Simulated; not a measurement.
Problem. The table gives one normalised radial function P(r) = r R(r) (large component) of No5+ in [Rn] 5f11 (r in bohr). All-electron calculation, Dirac Kohn-Sham, PBE, spin-unpolarised, spherical densities, finite nucleus; open shells fill j = l - 1/2 first; Fermi nuclear charge, rms radius 5.9 fm (estimated from 0.836 A^(1/3) + 0.57 fm). Program: a radial shooting solver on a logarithmic mesh with Libxc functionals.

| r | P |
|---|---|
| 0.002436 | 0.0000 |
| 0.003249 | 0.0000 |
| 0.004368 | 0.0000 |
| 0.005827 | 0.0000 |
| 0.007771 | 0.0001 |
| 0.01045 | 0.0003 |
| 0.01394 | 0.0008 |
| 0.01859 | 0.0023 |
| 0.02499 | 0.0062 |
| 0.03333 | 0.0160 |
| 0.04445 | 0.0387 |
| 0.05976 | 0.0886 |
| 0.07971 | 0.1801 |
| 0.1063 | 0.3230 |
| 0.1429 | 0.4964 |
| 0.1906 | 0.5992 |
| 0.2563 | 0.4908 |
| 0.3419 | 0.0930 |
| 0.456 | -0.4886 |
| 0.613 | -0.9808 |
| 0.8176 | -1.1100 |
| 1.091 | -0.9119 |
| 1.466 | -0.5685 |
| 1.956 | -0.2729 |
| 2.608 | -0.0941 |
| 3.507 | -0.0196 |
| 4.677 | -0.0022 |

Which n and l does it have? It may be an empty orbital.

Solution. n = 5, l = 3: the number of nodes gives n - l - 1 = 1, the rise at small r points to l (this Dirac orbital starts outside the nucleus as r^gamma with gamma = sqrt((l + 1)^2 - (Z/c)^2) = 3.93; the j = 7/2 orbital of l + 1 starts with the same power, but with a smaller coefficient, and then steepens), and the extent must fit the shell. The curve is that of 5f7/2; the two j differ most near the nucleus, where j = l - 1/2 has the larger amplitude, and in heavy atoms j = l - 1/2 is also the more compact. 5f7/2: eigenvalue -70.656 eV, 1 radial node at r = 0.359 bohr, <r> = 0.961 bohr, 90 % of the charge inside 1.49 bohr.

Time and hardware: the run behind this took 0.21 s of wall time on one thread (processor not recorded).
